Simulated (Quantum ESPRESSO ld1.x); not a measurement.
Values are calculated unless marked as measured or tabulated.
Question: Fm63+, 37 electrons, occupied as [Kr] 4d1 (the NIST ground configuration). Level of theory: Dirac Kohn-Sham, PBEsol, spin-unpolarised, spherical densities, point nucleus; open shells are shared between the two j in proportion to 2j + 1 (ld1.x of Quantum ESPRESSO 7.5). Some entries of the table are withheld. Estimate them.

| orbital | occ. | eigenvalue (eV) | <r> (bohr) |
|---|---|---|---|
| 1s1/2 | 2 | -146354 | 0.01197 |
| 2s1/2 | 2 | -31312.8 | (1) |
| 2p1/2 | 2 | -30391.8 | 0.03946 |
| 2p3/2 | 4 | -24528.4 | 0.05082 |
| 3s1/2 | 2 | -10784.4 | (2) |
| 3p1/2 | 2 | -10383.1 | 0.1192 |
| 3p3/2 | 4 | -8956.75 | 0.1384 |
| 3d3/2 | 4 | -8372.56 | (3) |
| 3d5/2 | 6 | -8095.29 | (4) |
| 4s1/2 | 2 | -5132.89 | 0.2560 |
| 4p1/2 | 2 | -4953.59 | 0.2508 |
| 4p3/2 | 4 | -4467.49 | 0.2786 |
| 4d3/2 | 0.4 | -4209.34 | (5) |
| 4d5/2 | 0.6 | -4113.38 | (6) |

Answer: 
(1) 2s1/2 <r> (bohr): 0.04932
(2) 3s1/2 <r> (bohr): 0.1276
(3) 3d3/2 <r> (bohr): 0.1185
(4) 3d5/2 <r> (bohr): 0.1240
(5) 4d3/2 <r> (bohr): 0.2648
(6) 4d5/2 <r> (bohr): 0.2721

The calculation behind this took 0.63 s on one thread (processor not recorded).
